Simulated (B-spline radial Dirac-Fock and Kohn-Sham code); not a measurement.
# Atomic hassium: differential elastic cross section for electrons at 100 keV

The computed values come from a B-spline atomic structure program: relativistic (Dirac) partial waves in the static field of the Dirac-Fock atom with Furness-McCarthy exchange, without polarisation or absorption potentials.

Input of the calculation (task.json; shells as n, l, electrons):

```json
{"items": [{
  "Z": 108,
  "q": 0,
  "cfg": [[1, 0, 2], [2, 0, 2], [2, 1, 6], [3, 0, 2], [3, 1, 6], [3, 2, 10], [4, 0, 2], [4, 1, 6], [4, 2, 10], [4, 3, 14], [5, 0, 2], [5, 1, 6], [5, 2, 10], [5, 3, 14], [6, 0, 2], [6, 1, 6], [6, 2, 6], [7, 0, 2]],
  "A": 269,
  "rrms": 5.9666,
  "do": "elastic",
  "energies": [[100000, 0]],
  "theta": [0, 1, 2, 3, 5, 7, 10, 15, 20, 25, 30, 40, 50, 60, 70, 80, 90, 100, 110, 120, 130, 140, 150, 160, 170, 180]
}]}
```

Launch: `python xray2_run.py task.json out`

| θ (°) | dσ/dΩ (a₀²/sr) | Sherman function |
| --- | --- | --- |
| 0 | 850 | 0.000 |
| 1 | 231 | 0.000 |
| 2 | 52.9 | 0.000 |
| 3 | 17.5 | 0.000 |
| 5 | 3.67 | 0.000 |
| 7 | 1.28 | 0.000 |
| 10 | 0.402 | 0.000 |
| 15 | 0.109 | -0.003 |
| 20 | 0.0414 | -0.005 |
| 25 | 0.0188 | -0.001 |
| 30 | 0.00967 | 0.014 |
| 40 | 0.00339 | 0.080 |
| 50 | 0.00157 | 0.151 |
| 60 | 0.000922 | 0.150 |
| 70 | 0.000643 | 0.045 |
| 80 | 0.000501 | -0.129 |
| 90 | 0.000418 | -0.321 |
| 100 | 0.000365 | -0.489 |
| 110 | 0.000329 | -0.607 |
| 120 | 0.000305 | -0.662 |
| 130 | 0.000289 | -0.654 |
| 140 | 0.000278 | -0.589 |
| 150 | 0.000271 | -0.479 |
| 160 | 0.000267 | -0.336 |
| 170 | 0.000265 | -0.173 |
| 180 | 0.000264 | 0.000 |

Question: What integrated cross sections go with this distribution?

Answer: The total elastic cross section is 1.12 a₀², the first transport cross section 0.00885 a₀² and the second, weighted with (3/2) sin²θ, 0.0176 a₀². The mean deflection is ⟨1 − cos θ⟩ = 0.00788, and 0.18 % of the collisions scatter beyond 90°.
